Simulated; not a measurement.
Reaction (formal exchange of groups at the Si–O bond): `BO[Si](O)(O)O` + CH₄ → `BO[Si](C)(O)O` + H₂O

Program: an electronic-structure code. Geometries: PBE0-D4/def2-TZVP. ΔE: electronic, gas phase. CCSD(T)/CBS adds triple-zeta CCSD(T) − MP2 to the extrapolated MP2 energy (def2 sets, frozen cores). This one scheme is used for every species. Functionals use def2-TZVPP. Each species was taken in one conformer, which may not be the lowest.

| level | ΔE (kJ/mol) |
| --- | --- |
| PBE-D4 | 101.3 |
| PBE0-D4 | 105.2 |
| r2SCAN | 115.3 |
| PBE0 | 107.3 |
| HF/def2-TZVPP | 130.6 |
| MP2/def2-TZVPP | 111.9 |
| SCS-MP2/def2-TZVPP | 115.3 |
| CCSD(T)/def2-TZVPP | 111.8 |

(1) What does CCSD(T)/CBS give? (Estimate.)

Largest T1 diagnostic among the species: 0.012.

Results:

(1) The program gave: +108.6 kJ/mol. The listed levels differ from it by -7.3, -3.4, 6.7, -1.3, 22.0, 3.3, 6.7, 3.2 kJ/mol.

The D4 term adds −3.6 kJ/mol with B3LYP and −2.2 kJ/mol with PBE0; it sums over pairs of atoms, weighted by their polarisabilities, and B3LYP, whose exchange is more repulsive, gets the larger term. From PBE to PBE0 (25 % exact exchange), in def2-TZVPP and without D4, ΔE moves by +3.7 kJ/mol.

B3LYP here is the variant with VWN-RPA as its local correlation; programs differ in this.

CCSD(T)/CBS has its own doubt, a few kJ/mol and more with outer-core shells, so smaller differences from it don't rank the levels.

Wall times of runs on species here (3 to 13 atoms): PBE0-D4/def2-TZVPP single point (4 runs), 0.2 to 3.3 s each on 2 to 4 threads, plus one NVIDIA H100 GPU for one of the runs; PBE0-D4/def2-TZVP relaxation (4 runs), 0.8 to 77 s each on 2 to 4 threads, plus one NVIDIA H100 GPU for one of the runs. They ran on AMD EPYC 7R13 or Arm Neoverse V1 (where recorded). Some hosts and some GPUs were shared, and the program was a development build.
